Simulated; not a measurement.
```yaml
crystal:
  periodic: [false, false, false]
  atoms:
    - {symbol: C, position_ang: [-0.729503, 1.263922, -0.078246]}
    - {symbol: C, position_ang: [-0.247326, -0.083729, -0.638578]}
    - {symbol: Si, position_ang: [1.011853, -1.033451, 0.520599]}
    - {symbol: Cl, position_ang: [-1.676041, -1.256430, -0.867794]}
    - {symbol: H, position_ang: [-1.463921, 1.682145, -0.715676]}
    - {symbol: H, position_ang: [-1.133485, 1.065532, 0.918932]}
    - {symbol: H, position_ang: [0.103285, 1.928800, 0.006492]}
    - {symbol: H, position_ang: [0.224816, 0.062303, -1.598933]}
    - {symbol: H, position_ang: [0.351408, -1.215746, 1.821699]}
    - {symbol: H, position_ang: [2.155180, -0.146949, 0.736075]}
    - {symbol: H, position_ang: [1.442080, -2.292575, -0.114140]}
basis:
  gaussian: {orbitals: def2-mTZVP}
magnetization: {spin_polarized: false, initial_magnetization: 2}
hamiltonian: {xc: {name: LC-wPBE}}
output: {forces: true}
```

```sh
$ dft run in.yaml --threads 4 --pin off --events-out ev --progress --plain --max-ram 10444MiB
```

Output, abridged:

```
Functional definition: LC-wPBE
1119 factors; their error is unknown
384 factors; integrals over basis functions are off by at most 1.2e-5 eV
mean field evaluation 1: about -22572.9112 eV, gradient 3.3e1 eV
mean field evaluation 2: about -22573.6213 eV, gradient 2.7e1 eV
mean field evaluation 4: about -22575.7947 eV, gradient 2.1e0 eV
mean field evaluation 8: about -22575.8582 eV, gradient 2.5e-1 eV
mean field evaluation 16: about -22575.8126 eV, gradient 6.1e-3 eV
mean field evaluation 32: about -22575.8126 eV, gradient 2.3e-5 eV
mean field -22575.81261574 eV, -829.6458111932 hartree, gradient 2.3e-5 eV, S^2 2.000000; 4 other end points of the search recorded, 0 dependent functions left out
reference -22575.81261575 eV, -829.6458111935 hartree; 26, 24 occupied and 77, 79 virtual orbitals, 1119 factors
Total energy: -22575.81261575 eV, -829.6458111935 hartree
Atom 0 at    -0.729503     1.263922    -0.078246 Å, force     1.116399    -2.194914     0.995101 eV/Å
Atom 1 at    -0.247326    -0.083729    -0.638578 Å, force     4.303203     4.368823     1.084188 eV/Å
Atom 2 at     1.011853    -1.033451     0.520599 Å, force    -0.698881     0.747508    -0.709430 eV/Å
Atom 3 at    -1.676041    -1.256430    -0.867794 Å, force    -4.757690    -4.030862    -0.689160 eV/Å
Atom 4 at    -1.463921     1.682145    -0.715676 Å, force    -0.900729     0.460894    -0.623220 eV/Å
Atom 5 at    -1.133485     1.065532     0.918932 Å, force    -0.232946     0.437934    -0.051850 eV/Å
Atom 6 at     0.103285     1.928800     0.006492 Å, force     0.379434     0.776929     0.167122 eV/Å
Atom 7 at     0.224816     0.062303    -1.598933 Å, force     0.531528    -0.417075    -0.404457 eV/Å
Atom 8 at     0.351408    -1.215746     1.821699 Å, force    -0.129416    -0.200194     0.126406 eV/Å
Atom 9 at     2.155180    -0.146949     0.736075 Å, force     0.431709     0.129637     0.087980 eV/Å
Atom 10 at     1.442080    -2.292575    -0.114140 Å, force    -0.042610    -0.078680     0.017322 eV/Å
Dipole moment:     0.228043     0.160384     0.027403 e Å
```

Run time 6 s (4 threads of an Arm Neoverse V1 on a shared host); peak host memory 0.31 GiB.
